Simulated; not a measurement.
One geometry of RuC₆N₂O₄⁺, that is cis-Ru(CN)2(CO)4 with one electron fewer, several levels of theory.

```yaml
crystal:
  periodic: [false, false, false]
  atoms:
    - {symbol: Ru, position_ang: [-0.115037, 0.000300, -0.115832]}
    - {symbol: C, position_ang: [-0.088841, -0.012919, 1.940087]}
    - {symbol: N, position_ang: [-0.107822, -0.020630, 3.115309]}
    - {symbol: C, position_ang: [-0.009847, 0.013330, -2.073787]}
    - {symbol: O, position_ang: [0.078549, 0.021092, -3.219436]}
    - {symbol: C, position_ang: [1.940671, 0.008942, -0.075149]}
    - {symbol: N, position_ang: [3.116012, 0.014102, -0.085875]}
    - {symbol: C, position_ang: [-2.073710, -0.008920, -0.024511]}
    - {symbol: O, position_ang: [-3.219972, -0.014480, 0.055736]}
    - {symbol: C, position_ang: [0.037917, 1.949483, 0.059341]}
    - {symbol: O, position_ang: [0.180242, 3.074224, 0.214857]}
    - {symbol: C, position_ang: [0.054872, -1.949579, 0.034144]}
    - {symbol: O, position_ang: [0.206976, -3.074954, 0.175136]}
basis:
  gaussian: {orbitals: def2-TZVP, fitting: {mean_field: def2-universal-jkfit}, initial_orbitals: start.molden}
total_charge: 1
magnetization: {spin_polarized: true, initial_magnetization: 1}
hamiltonian: {xc: {name: revPBE}, dispersion: d4}
scf: {omitted_lower_state_checks: [starts]}
output: {orbitals: {seedname: orbitals}}
```

The file start.molden holds the orbitals of an earlier run on this structure, at another level or in another basis.

```sh
$ dft run in.yaml --threads 2 --pin off --events-out ev --progress --plain --max-ram 22528MiB --backend cuda --devices 0, --max-vram 18GiB
```

It prints (some lines left out):

```
Functional definition: revPBE
1167 factors; integrals over basis functions are off by at most 1.0e0 eV
mean field evaluation 1: about -19968.7619 eV, gradient 1.2e1 eV
mean field evaluation 2: about -19969.0707 eV, gradient 4.2e-1 eV
mean field evaluation 4: about -19969.0740 eV, gradient 3.5e-2 eV
mean field evaluation 8: about -19969.0740 eV, gradient 3.1e-4 eV
mean field -19969.07397611 eV, -733.8499330976 hartree, gradient 1.8e-6 eV, S^2 0.753692; 0 other end points of the search recorded, 0 dependent functions left out
reference -19969.07403885 eV, -733.8499354034 hartree; 49, 48 occupied and 363, 364 virtual orbitals, 1167 factors
Total energy: -19970.36517771 eV, -733.8973838811 hartree
Checks for a lower state left out: starts
```

It took 6.5 s on 2 threads of AMD EPYC 7R13 on a shared host and a share (18 GiB) of an NVIDIA H100 80GB HBM3, peak host memory 0.97 GiB.

The first input with `gaussian: {orbitals: def2-TZVP, fitting: {mean_field: def2-universal-jkfit}}`, `hamiltonian: {xc: pbe0, dispersion: d4}` (abridged; 9 s):

```
Functional definition: PBE0
mean field evaluation 16: about -19950.7908 eV, gradient 7.7e-3 eV
mean field evaluation 32: about -19950.7908 eV, gradient 7.6e-5 eV
mean field -19950.79075403 eV, -733.1780370788 hartree, gradient 9.2e-6 eV, S^2 0.765985
Total energy: -19951.23137705 eV, -733.1942296763 hartree
Checks for a lower state left out: starts
```

First input, but with `hamiltonian: {xc: r2scan, dispersion: d4}` (abridged; 8.5 s):

```
Functional definition: r2SCAN
mean field -19963.82052030 eV, -733.6568721574 hartree, gradient 1.2e-5 eV, S^2 0.758978
Total energy: -19963.96016456 eV, -733.6620039892 hartree
Checks for a lower state left out: starts
```

The first input with `hamiltonian: {xc: {name: BLYP}, dispersion: d4}` (abridged; 9.5 s):

```
Functional definition: BLYP
mean field -19968.76184510 eV, -733.8384624944 hartree, gradient 4.0e-6 eV, S^2 0.753334
Total energy: -19969.81252031 eV, -733.8770740961 hartree
Checks for a lower state left out: starts
```

As the first input, with `hamiltonian: {xc: {name: CAM-B3LYP}, dispersion: d4}` (abridged; 11 s):

```
Functional definition: CAM-B3LYP
mean field -19962.01212991 eV, -733.5904150364 hartree, gradient 9.4e-6 eV, S^2 0.772611
Total energy: -19962.46900775 eV, -733.6072049874 hartree
Checks for a lower state left out: starts
```

First input, but with `hamiltonian: {xc: pbe, dispersion: d4}` (abridged; 5.5 s):

```
Functional definition: PBE
mean field -19953.75053901 eV, -733.2868071708 hartree, gradient 1.2e-5 eV, S^2 0.753454
Total energy: -19954.25481255 eV, -733.3053388814 hartree
Checks for a lower state left out: starts
```

Geometry: PBE-D4/def2-SVP, that of the neutral singlet.

In the def2 sets Ru takes a core potential; there is no spin–orbit coupling. Single mean-field runs in def2-TZVP are fitted with def2-universal-jkfit.
